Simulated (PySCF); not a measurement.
**Shieldings and the share of exact exchange**

Molecule: `[C](#N)[GeH2][Cl]`, CH2ClGeN.

Geometry (Å), atoms numbered from 1 in this order:
```xyz
6

N     2.503    0.231   -0.060
C     1.355    0.077   -0.035
Ge   -0.545   -0.207    0.010
Cl   -1.450    1.739   -0.053
H    -0.897   -0.882    1.335
H    -0.942   -0.988   -1.241
```

GIAO shieldings (ppm, equivalent atoms averaged) in PySCF on the PBE0-D3(BJ)/def2-SVP geometry, basis pcSseg-2, gas phase, non-relativistic:

| functional | exact exchange (%) | σ(N1) | σ(Ge3) | σ(Cl4) |
| --- | --- | --- | --- | --- |
| BLYP | 0 | -101.9 | 1368.7 | 938.2 |
| BP86 | 0 | -99.8 | 1381.9 | 952.3 |
| PBE | 0 | -100.8 | 1393.4 | 956.1 |
| B3LYP | 20 | -107.1 | 1416.8 | 967.0 |
| PBE0 | 25 | -106.5 | 1452.9 | 988.7 |
| BHandHLYP | 50 | -112.9 | 1490.2 | 1001.4 |
| HF | 100 | -119.0 | 1610.8 | 1047.3 |

Problem. Fit each shielding as a line in the percentage of exact exchange.

Solution. σ(N1) = -101.7 − 0.19 x (rms 1.3 ppm); σ(Ge3) = 1381.3 + 2.28 x (rms 9.6 ppm); σ(Cl4) = 951.1 + 0.99 x (rms 7.4 ppm). The functionals also differ in their semilocal parts, which the line can't hold; Hartree–Fock has no correlation at all.

Problem. What does the line predict for mPW1PW91 (25 %), and what does the run give?

Solution. σ(N1): -106.5 predicted, -107.5 computed; σ(Ge3): 1438.3 predicted, 1446.1 computed; σ(Cl4): 975.9 predicted, 985.8 computed ppm.

Time and hardware: 8 timed runs behind this (inputs of 6 atoms) took 20 to 63 s of wall time each (median 48 s), on one thread of Arm Neoverse V1 or Intel Xeon at 2.5 GHz. For example: mPW1PW91/pcSseg-2 NMR shielding, 20 s; B3LYP/pcSseg-2 NMR shielding, 44 s; BLYP/pcSseg-2 NMR shielding, 55 s; BP86/pcSseg-2 NMR shielding, 63 s. Each time covers all that its run computed. The hosts were shared with other jobs, which can slow a run.
